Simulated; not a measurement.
Md, configuration [Rn] 5f13 7s2. Calculated with a radial shooting solver on a logarithmic mesh with Libxc functionals: non-relativistic Kohn-Sham, PW91, spin-polarised, spherical densities, point nucleus; open shells are filled with parallel spins first (spin-orbit coupling, left out, can overturn this in heavy ions); relativity is left out, which matters for an element this heavy. Some entries of the table are withheld. Estimate them.

orbital  occ.  eigenvalue (hartree)  <1/r> (bohr^-1)  r(max) (bohr)
1s up       1             -4481.523            100.4       0.009938
1s down     1             -4481.523            100.4       0.009938
2s up       1             -791.8598            23.91        0.05363
2s down     1             -791.8591            23.91        0.05363
2p up       3             -768.6042            23.97        0.04145
2p down     3             -768.6039            23.97        0.04145
3s up       1             -205.4275            9.496         0.1441
3s down     1             -205.4198            9.497         0.1441
3p up       3             -193.8024            9.468         0.1347
3p down     3             -193.7954            9.468         0.1347
3d up       5             -172.0652            9.431         0.1046
3d down     5             -172.0599            9.431         0.1046
4s up       1             -54.07412            4.383         0.3105
4s down     1             -54.07111            4.383         0.3105
4p up       3             -48.52435            4.313         0.3063
4p down     3             -48.52116            4.313         0.3063
4d up       5             -38.12331            4.176         0.2926
4d down     5             -38.11953            4.177         0.2926
4f up       7             -23.56410            3.973         0.2436
4f down     7             -23.55822            3.973         0.2436
5s up       1             -11.69380            2.092         0.6228
5s down     1             -11.67102            2.093         0.6227
5p up       3              -9.41657            2.004         0.6371
5p down     3              -9.39324            2.004         0.6370
5d up       5              -5.36304            1.806         0.6711
5d down     5              -5.33884            1.806         0.6709
6s up       1              -1.47208           0.8559          1.347
6s down     1              -1.45934           0.8534          1.349
6p up       3              -0.86313           0.7480          1.480
6p down     3              -0.85343           0.7451          1.484
5f up       7              -0.56056            1.331         0.7740
5f down     6              -0.53813            1.329         0.7739
7s up       1                   (1)           0.2683          3.927
7s down     1                   (2)           0.2674          3.941
6d up       0              -0.08259              (3)          2.130
6d down     0              -0.08011              (4)          2.146
7p up       0              -0.05048           0.2007          5.018
7p down     0              -0.05017           0.2000          5.034

Answer. 
(1) 7s up eigenvalue (hartree): -0.12501
(2) 7s down eigenvalue (hartree): -0.12430
(3) 6d up <1/r> (bohr^-1): 0.4183
(4) 6d down <1/r> (bohr^-1): 0.4134

The calculation behind this took 0.39 s of wall time on one thread (processor not recorded).
